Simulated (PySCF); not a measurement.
This PySCF input asks for the NMR shieldings of SMILES FC(F)CCC#CBBr, C5H6BBrF2; the geometry comes from GFN2-xTB.

```python
import basis_set_exchange as bse
import numpy as np
from pyscf import gto, dft
from pyscf.prop import nmr

atoms = """
F    -2.632834    0.240381    0.681950
C    -1.925152    0.443934   -0.457962
F    -2.823084    0.839007   -1.392343
C    -1.225824   -0.833676   -0.892338
C    -0.163424   -1.253938    0.129571
C     0.917261   -0.300081    0.221441
C     1.812112    0.512137    0.283481
B     2.955430    1.468770    0.395108
Br    4.568303    0.888056    1.144555
H    -1.233203    1.281113   -0.276462
H    -1.978170   -1.618776   -0.990853
H    -0.773288   -0.655355   -1.869260
H    -0.623257   -1.352437    1.118113
H     0.246941   -2.228119   -0.149828
H     2.873775    2.576974    0.021606
"""
names = dict.fromkeys(["F", "C", "B", "Br", "H"], "pcSseg-1")
basis = {el: gto.basis.parse(bse.get_basis(n, elements=[el], fmt="nwchem")) for el, n in names.items()}
mol = gto.M(atom=atoms, basis=basis, charge=0, verbose=0)
mf = dft.RKS(mol, xc="PBE0")
mf.grids.level = 2
mf.grids.alignment = dft.numint.BLKSIZE   # the property module wants whole blocks of grid points
mf.conv_tol = 1e-9
mf.kernel()

calc = nmr.RKS(mf)   # GIAO
C = mf.mo_coeff
Co = C[:, mf.mo_occ > 0]
resp = mf.gen_response(singlet=True, hermi=2)
def vind(x):   # induced exchange potential for any number of trial vectors
    d = np.einsum("pi,xij,qj->xpq", C, 2 * x.reshape(-1, C.shape[1], Co.shape[1]), Co, optimize=True)
    return np.einsum("xpq,pi,qj->xij", resp(d - d.transpose(0, 2, 1)), C, Co, optimize=True).ravel()
mo1, _ = nmr.rhf.solve_mo1(calc, with_cphf=vind)
sigma = calc.kernel(mo1)
for i, s in enumerate(sigma):   # ppm
    print("%2d %-2s %9.2f" % (i, mol.atom_pure_symbol(i), np.trace(s) / 3))
```

Problem. Give the expected output.

Solution. 
```
 0 F     317.07
 1 C      64.67
 2 F     311.57
 3 C     149.88
 4 C     168.52
 5 C      44.67
 6 C      86.40
 7 B      41.63
 8 Br   1982.19
 9 H      25.19
10 H      29.69
11 H      29.76
12 H      28.76
13 H      28.78
14 H      25.08
```

These numbers come from an equivalent density-fitted implementation of the same equations, which agrees with the script to about 0.01 ppm for H and up to a few tenths of a ppm for heavy atoms, so last digits may differ.

Relativistic effects, spin–orbit coupling among them, are left out; they matter for Br and for the light atoms bonded to it.

Size and cost of the density-fitted run: 207 basis functions, 36 s wall time on 1 thread of an Arm Neoverse V2, shared host; peak memory 1 GiB.
